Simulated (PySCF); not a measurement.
Gas-phase XPS of Ni(AsH3)2(CO)2, computed

Compound: Ni(AsH3)2(CO)2, C2H6As2NiO2 (singlet state).
Bonds: Ni1–As2, Ni1–As6, Ni1–C10, Ni1–C12, C10–O11, C12–O13. Hydrogens: H3, H4, H5 on As2; H7, H8, H9 on As6.

Computed with delta-SCF UKS SCAN, pcX-2 on the ionised atom (unc-x2c-TZVPall on a metal), pcseg-1 elsewhere, spin-free X2C in PySCF. Each binding energy is the total energy of the core-ionised species, with the hole localised on one atom, minus that of the ground state; both are solved self-consistently, so orbital relaxation is included.

Give the core binding energies atom by atom.

```csv
atom(s),environment,level,binding energy (eV),count
C10/C12,carbon bonded to Ni and O,C 1s,292.35,2
O11/O13,oxygen bonded to C,O 1s,538.68,2
```

What is the longest wavelength that can ionise C 1s of C10/C12 vertically?

λ = hc/E = 12398.42 eV Å / 292.35 eV = 42.410 Å.

One atom of each set of topologically equivalent atoms was ionised and stands for the set; in this conformer not all members are related by symmetry, and their own values weren't computed. Not every level is listed. Spin contamination (⟨S²⟩ against 0.75 for a pure doublet) is marked for C 1s of C10/C12 (0.96), which makes this value less certain. No level of arsenic or nickel is listed. Geometry: PBE0-D3(BJ)/def2-SVP; no solvent, vibrations or thermal averaging. Metal 2p energies of this one-determinant scheme are less reliable than its 1s energies.

Time and hardware: the PySCF run behind this (13 atoms in its input) took 29 s of wall time on one thread of AMD EPYC 9B45, with a peak memory of 0.83 GiB. The host was shared, so the time is rough.
